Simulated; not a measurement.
Breaking a bond: BrLi, triplet (an excited spin state: the ground state is a singlet).

- ROHF/cc-pVDZ
- ROMP2 = MP2 on ROHF/cc-pVDZ, cores with 3d frozen
- ROCCSD = CCSD on ROHF/cc-pVDZ, cores with 3d frozen
- ROCCSD(T) = CCSD(T) on ROHF/cc-pVDZ, cores with 3d frozen
- UHF/cc-pVDZ
- UMP2 = MP2 on UHF/cc-pVDZ, cores with 3d frozen
- UCCSD = CCSD on UHF/cc-pVDZ, cores with 3d frozen run with an electronic-structure code
- UCCSD(T) = CCSD(T) on UHF/cc-pVDZ, cores with 3d frozen
- ROCCSDT = CCSDT on ROHF/cc-pVDZ, cores with 3d frozen
- UCCSDT = CCSDT on UHF/cc-pVDZ, cores with 3d frozen
- UCCSDT(Q) = unnamed code with CCSDT(Q) on UHF/cc-pVDZ, cores with 3d frozen
- UKS-PBE0 = unrestricted PBE0/cc-pVDZ
- FCI = full CI/cc-pVDZ, cores with 3d frozen

All curves are set to zero at 4.42 Å and compared with full CI in the same basis at 4.42, 4.84, 5.49, 6.19, 7.26, 8.50 Å. The triplet has no chemical bond: its full CI curve is repulsive at short range and nearly flat over these distances, so the points probe only the weak interaction of a Li and a Br atom.

Question: Order the methods by the spread of their error (largest minus smallest) over these points.

Answer: UCCSDT(Q) has the smallest spread and ROHF the largest. In order (kcal/mol): UCCSDT(Q) 0.00, UCCSDT 0.00, ROCCSDT 0.00, ROCCSD(T) 0.01, UCCSD(T) 0.01, ROCCSD 0.04, UCCSD 0.04, UMP2 0.09, ROMP2 0.09, UKS-PBE0 0.20, UHF 0.50, ROHF 0.50.

Errors against full CI at some of the points (kcal/mol):

| method | 5.49 Å | 6.19 Å | 8.50 Å |
|---|---|---|---|
| UCCSDT(Q) | 0.0 | 0.0 | 0.0 |
| UCCSDT | 0.0 | 0.0 | 0.0 |
| ROCCSDT | 0.0 | 0.0 | 0.0 |
| ROCCSD(T) | 0.0 | 0.0 | 0.0 |
| UCCSD(T) | 0.0 | 0.0 | 0.0 |
| ROCCSD | 0.0 | 0.0 | 0.0 |
| UCCSD | 0.0 | 0.0 | 0.0 |
| UMP2 | -0.1 | -0.1 | -0.1 |
| ROMP2 | -0.1 | -0.1 | -0.1 |
| UKS-PBE0 | 0.2 | 0.2 | 0.2 |
| UHF | -0.4 | -0.4 | -0.5 |
| ROHF | -0.4 | -0.4 | -0.5 |
